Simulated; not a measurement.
Dy I, configuration [Xe] 4f10 6s2 (the NIST ground configuration).

Calculated with a radial shooting solver on a logarithmic mesh with Libxc functionals: scalar-relativistic Kohn-Sham, BLYP, spin-polarised, spherical densities, point nucleus; open shells are filled with parallel spins first (spin-orbit coupling, left out, can overturn this in heavy ions).

Energy parts (Ry):
total: -24316.4068
kinetic: 26237.8438
electron-nucleus: -59509.5190
Hartree: 9483.1649
exchange-correlation: -527.8965

Orbitals (lengths in bohr, moments of r in powers of bohr; r(max) is where P^2 peaks):
[
 {"orbital": "1s up", "occ.": "1", "eigenvalue (Ry)": "-3944.574", "r(max)": "0.01337", "<r^2>": "0.0006092", "<r^4>": "9.908e-07"},
 {"orbital": "1s down", "occ.": "1", "eigenvalue (Ry)": "-3944.574", "r(max)": "0.01337", "<r^2>": "0.0006092", "<r^4>": "9.908e-07"},
 {"orbital": "2s up", "occ.": "1", "eigenvalue (Ry)": "-656.8371", "r(max)": "0.07603", "<r^2>": "0.009518", "<r^4>": "0.0001558"},
 {"orbital": "2s down", "occ.": "1", "eigenvalue (Ry)": "-656.8344", "r(max)": "0.07603", "<r^2>": "0.009518", "<r^4>": "0.0001558"},
 {"orbital": "2p up", "occ.": "3", "eigenvalue (Ry)": "-582.7850", "r(max)": "0.06168", "<r^2>": "0.007706", "<r^4>": "0.0001174"},
 {"orbital": "2p down", "occ.": "3", "eigenvalue (Ry)": "-582.7831", "r(max)": "0.06168", "<r^2>": "0.007706", "<r^4>": "0.0001174"},
 {"orbital": "3s up", "occ.": "1", "eigenvalue (Ry)": "-146.2146", "r(max)": "0.2154", "<r^2>": "0.06288", "<r^4>": "0.005962"},
 {"orbital": "3s down", "occ.": "1", "eigenvalue (Ry)": "-146.1006", "r(max)": "0.2154", "<r^2>": "0.06282", "<r^4>": "0.005950"},
 {"orbital": "3p up", "occ.": "3", "eigenvalue (Ry)": "-123.4878", "r(max)": "0.2117", "<r^2>": "0.06317", "<r^4>": "0.006274"},
 {"orbital": "3p down", "occ.": "3", "eigenvalue (Ry)": "-123.3743", "r(max)": "0.2116", "<r^2>": "0.06310", "<r^4>": "0.006259"},
 {"orbital": "3d up", "occ.": "5", "eigenvalue (Ry)": "-94.25977", "r(max)": "0.1729", "<r^2>": "0.05287", "<r^4>": "0.004964"},
 {"orbital": "3d down", "occ.": "5", "eigenvalue (Ry)": "-94.17270", "r(max)": "0.1729", "<r^2>": "0.05278", "<r^4>": "0.004946"},
 {"orbital": "4s up", "occ.": "1", "eigenvalue (Ry)": "-28.99321", "r(max)": "0.4939", "<r^2>": "0.3170", "<r^4>": "0.1462"},
 {"orbital": "4s down", "occ.": "1", "eigenvalue (Ry)": "-28.73634", "r(max)": "0.4939", "<r^2>": "0.3171", "<r^4>": "0.1463"},
 {"orbital": "4p up", "occ.": "3", "eigenvalue (Ry)": "-21.51158", "r(max)": "0.5159", "<r^2>": "0.3588", "<r^4>": "0.1928"},
 {"orbital": "4p down", "occ.": "3", "eigenvalue (Ry)": "-21.25824", "r(max)": "0.5158", "<r^2>": "0.3591", "<r^4>": "0.1933"},
 {"orbital": "4d up", "occ.": "5", "eigenvalue (Ry)": "-11.32911", "r(max)": "0.5344", "<r^2>": "0.4314", "<r^4>": "0.3041"},
 {"orbital": "4d down", "occ.": "5", "eigenvalue (Ry)": "-11.08086", "r(max)": "0.5344", "<r^2>": "0.4327", "<r^4>": "0.3068"},
 {"orbital": "4f up", "occ.": "7", "eigenvalue (Ry)": "-0.30271", "r(max)": "0.5378", "<r^2>": "1.030", "<r^4>": "4.015"},
 {"orbital": "4f down", "occ.": "3", "eigenvalue (Ry)": "-0.09152", "r(max)": "0.5399", "<r^2>": "1.270", "<r^4>": "9.351"},
 {"orbital": "5s up", "occ.": "1", "eigenvalue (Ry)": "-3.63384", "r(max)": "1.154", "<r^2>": "1.893", "<r^4>": "5.377"},
 {"orbital": "5s down", "occ.": "1", "eigenvalue (Ry)": "-3.51126", "r(max)": "1.161", "<r^2>": "1.929", "<r^4>": "5.607"},
 {"orbital": "5p up", "occ.": "3", "eigenvalue (Ry)": "-1.88609", "r(max)": "1.318", "<r^2>": "2.708", "<r^4>": "11.72"},
 {"orbital": "5p down", "occ.": "3", "eigenvalue (Ry)": "-1.79831", "r(max)": "1.331", "<r^2>": "2.788", "<r^4>": "12.50"},
 {"orbital": "6s up", "occ.": "1", "eigenvalue (Ry)": "-0.27062", "r(max)": "3.384", "<r^2>": "18.91", "<r^4>": "582.9"},
 {"orbital": "6s down", "occ.": "1", "eigenvalue (Ry)": "-0.26276", "r(max)": "3.438", "<r^2>": "19.47", "<r^4>": "617.8"}
]

The highest occupied level is 4f down at -1.245 eV. Summed over all electrons, <r^2> = 77.92 bohr^2, which gives a Langevin (diamagnetic) susceptibility term of -61.7 x 10^-6 cm^3/mol. Spin moment in Bohr magnetons: 4.

Cost: the calculation behind this took 0.43 s of wall time on one thread (processor not recorded).
